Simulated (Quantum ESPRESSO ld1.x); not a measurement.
Ra I, configuration [Rn] 7s0.5 7p1.5 (fractional occupations, a model configuration). Method: Dirac Kohn-Sham, LDA (Slater exchange, Perdew-Zunger correlation), spin-unpolarised, spherical densities, point nucleus; open shells fill j = l - 1/2 first; computed with ld1.x of Quantum ESPRESSO 7.5.

Spin-orbit splittings of the eigenvalues, e(l+1/2) - e(l-1/2), with zeta = 2 splitting/(2l+1) and mean radii in bohr:

| shell | occ. | splitting (eV) | zeta (eV) | <r> j=l-1/2 | <r> j=l+1/2 |
|---|---|---|---|---|---|
| 2p | 6 | 3073 | 2049 | 0.04922 | 0.05891 |
| 3p | 6 | 699.5 | 466.4 | 0.1481 | 0.1656 |
| 3d | 10 | 145.1 | 58.04 | 0.1432 | 0.1484 |
| 4p | 6 | 178.3 | 118.9 | 0.3431 | 0.3789 |
| 4d | 10 | 33.12 | 13.25 | 0.3781 | 0.3891 |
| 4f | 14 | 8.235 | 2.353 | 0.3851 | 0.3907 |
| 5p | 6 | 39.41 | 26.27 | 0.7674 | 0.8496 |
| 5d | 10 | 5.579 | 2.232 | 0.9794 | 1.011 |
| 6p | 6 | 5.747 | 3.831 | 1.908 | 2.165 |
| 7p | 1.5 | 0.4609 | 0.3073 | 5.905 | 6.652 |

Time and hardware: the calculation behind this took 0.75 s of wall time on one thread (processor not recorded).
